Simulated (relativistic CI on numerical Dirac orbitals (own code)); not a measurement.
Ac LIV: sensitivity of the levels to the model

Base calculation: Dirac-Coulomb-Breit CI, separate exchange-only KLI orbitals for each configuration, model QED, unscaled Slater integrals.

Configurations in the expansion (outside the closed core [Ar] 3d10): 4s²4p⁶, 4s²4p⁵4d, 4s²4p⁵4f, 4s4p⁶4d, 4s4p⁶4f, 4p⁶4d4f, 4s²4p⁵5s, 4s²4p⁵5p, 4s²4p⁵5d, 4s4p⁶5s, 4s²4p⁵5f, 4s4p⁶5p, 4s²4p⁵5g, 4s4p⁶5d, 4p⁶4f5s, 4s4p⁶5f, 4s²4p⁵6s, 4s²4p⁵6p, 4s4p⁶5g, 4s²4p⁵6d, 4s²4p⁵6f, 4p⁶4d², 4p⁵4d³, 4p⁵4d²4f, 4p⁵4d²5s, 4p⁵4d²5p, 4p⁶4f², 4p⁵4d4f², 4p⁵4f³, 4p⁵4f²5s, 4p⁵4f²5p, 4p⁶4d5s, 4p⁵4d4f5s, 4p⁵4d5s², 4p⁵4d5s5p. Double excitations out of closed p, d and f shells are left out; levels of such configurations are missing from the list, as are those of other unlisted configurations, and high levels can miss mixing partners. These lack a partner that the ground configuration has and come out too high: 4s²4p⁵5d, 4s²4p⁵5f, 4s²4p⁵5g, 4s²4p⁵6s, 4s²4p⁵6p.

Variants: (1) non-relativistic limit. Shifts of the energy above 4s²4p⁶ ¹S0, in eV, for the lowest level and the first level of each name with at least 55 % of one term (blank where a level changes its place among those of its configuration and J or its character, or is not in the variant):

| Level | Base | Δ(1) |
| --- | --- | --- |
| 4s²4p⁶ ¹S0 | 0.000 | 0.000 |
| 4s²4p⁵4d ³P°0 | 202.672 | -12.539 |
| 4s²4p⁵4d ³P°1 | 209.952 | -19.819 |
| 4s²4p⁵4d ³F°3 | 212.619 | -17.720 |
| 4s²4p⁵4d ³F°4 | 259.402 | -64.503 |
| 4s²4p⁵4d ³D°3 | 269.920 | -64.600 |
| 4s²4p⁵4d ³F°2 | 460.829 |  |
| 4s²4p⁵4f ³D1 | 508.061 | -60.937 |
| 4s²4p⁵4f ³D2 | 515.806 | -68.682 |
| 4s²4p⁵4f ³G4 | 517.516 | -69.757 |
| 4s²4p⁵4f ³G5 | 529.390 | -81.630 |
| 4s²4p⁵4f ³F4 | 538.512 |  |
| 4s²4p⁵4f ¹D2 | 540.037 |  |
| 4s4p⁶4d ³D1 | 624.848 | -297.056 |

At this charge energies of transitions that change n are usually good to better than 1 %, and those within a shell (Δn = 0) to a few per cent.

Ionisation energy from the two ground configurations alone: base 3264.14 eV. The NIST ASD value (theoretical) is 3264 eV.

LS names give the leading component of a level, which can be under half, so a name can repeat, a term be missing and a line seem to break the LS rules.

Time and hardware: of two timed runs behind this, the shorter needed 2 s of wall time and the longer 4.5 s, on one thread of Intel Xeon Platinum 8488C (Sapphire Rapids). The hosts were shared with other jobs, which can slow a run.
